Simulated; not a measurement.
Results at the PBE0-D4/def2-TZVP geometry: LUMO energy (PBE/def2-TZVPP) -2.80 eV; HOMO–LUMO gap (B3LYP/def2-TZVPP) 5.56 eV; LUMO energy (ωB97M-V/def2-TZVPP) 0.15 eV.

Each molecule was computed in one conformer, which needn't be the lowest.

**Question.** Which molecule gave them?
A. `[CH3][Al]([CH3])[O]BCl`
B. `C#CBCC`
C. `BrB1CCO1`
D. `O=CN[SiH2]O`

**Answer.** B. The others give `O=CN[SiH2]O`: -1.34, 7.22, 1.77; `[CH3][Al]([CH3])[O]BCl`: -1.47, 6.83, 1.45; `BrB1CCO1`: -1.19, 7.56, 1.86.

B3LYP here is the variant with VWN-RPA as its local correlation; programs differ in this.

Wall-clock time of a run on species here: PBE0-D4/def2-TZVP vibrational analysis, 2.3 min. It ran on 4 threads of Arm Neoverse V1. Shared host; development build.
